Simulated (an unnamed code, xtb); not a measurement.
System: C2HClF3 (charge 0, doublet). It need not be the lowest isomer of its formula. 
Geometry from a B3LYP-D3(BJ)/def2-TZVP (unnamed code) optimisation:
SMILES: FC(F)(F)[CH]Cl
```xyz
7

C     -0.7386    -0.3504    -0.4490
C      0.7112    -0.2614    -0.1418
F      1.2192     0.9650    -0.3855
F      1.3852    -1.1440    -0.9025
F      0.9865    -0.5386     1.1506
Cl    -1.8261     0.6583     0.3499
H     -1.1092    -1.0622    -1.1675
```
Charge 0, spin multiplicity 2.

Harmonic wavenumbers from GFN2-xTB (xtb, at its own minimum), cm⁻¹: 23, 156, 206, 344, 371, 480, 504, 584, 796, 914, 971, 1050, 1131, 1233, 3133.

Problem. Give the harmonic wavenumbers at B3LYP-D3(BJ)/def2-TZVP (unnamed code, finite differences of forces, unscaled).

Solution. 18, 186, 203, 365, 404, 533, 563, 650, 823, 941, 1106, 1134, 1233, 1349, 3249 cm⁻¹. Zero-point energy 18.2 kcal/mol.
